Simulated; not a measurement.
Ionisation ladder of lawrencium, from Lr to Lr2+. Each ion is in the ground configuration listed by NIST, and IE = E(next ion) - E(this ion). Calculated with a radial shooting solver on a logarithmic mesh with Libxc functionals: scalar-relativistic Kohn-Sham, r2SCAN, spin-polarised, spherical densities, finite nucleus; open shells are filled with parallel spins first (spin-orbit coupling, left out, can overturn this in heavy ions); meta-GGA in the generalised Kohn-Sham scheme; Fermi nuclear charge, rms radius 5.95 fm (estimated from 0.836 A^(1/3) + 0.57 fm).

| species | configuration | IE, Delta-SCF (eV) | <r> HOMO (bohr) | IE, NIST (eV) | kind | error (eV) |
|---|---|---|---|---|---|---|
| Lr | [Rn] 5f14 7s2 7p1 | 4.003 | 5.04 | 4.96 | exp. | -0.957 |
| Lr+ | [Rn] 5f14 7s2 | 14.219 | 3.21 | 14.54 | theory | -0.321 |
| Lr2+ | [Rn] 5f14 7s1 | 21.637 | 3.00 | 21.80 | theory | -0.163 |

Reference values: NIST Atomic Spectra Database (exp. = measured, semi-emp. = semi-empirical, theory = theoretical value adopted there). The ionisation energy per charge of the ion left behind rises most, in proportion, at Lr+ ([Rn] 5f14 7s2), from 4.003 to 7.110 eV. Open shells are spherical and high-spin; term and fine-structure splittings are not resolved. Spin-orbit splitting is averaged out at the scalar-relativistic level.

Cost: 4 timed runs behind this needed 0.31 to 3.3 s of wall time each, on one thread (processor not recorded).
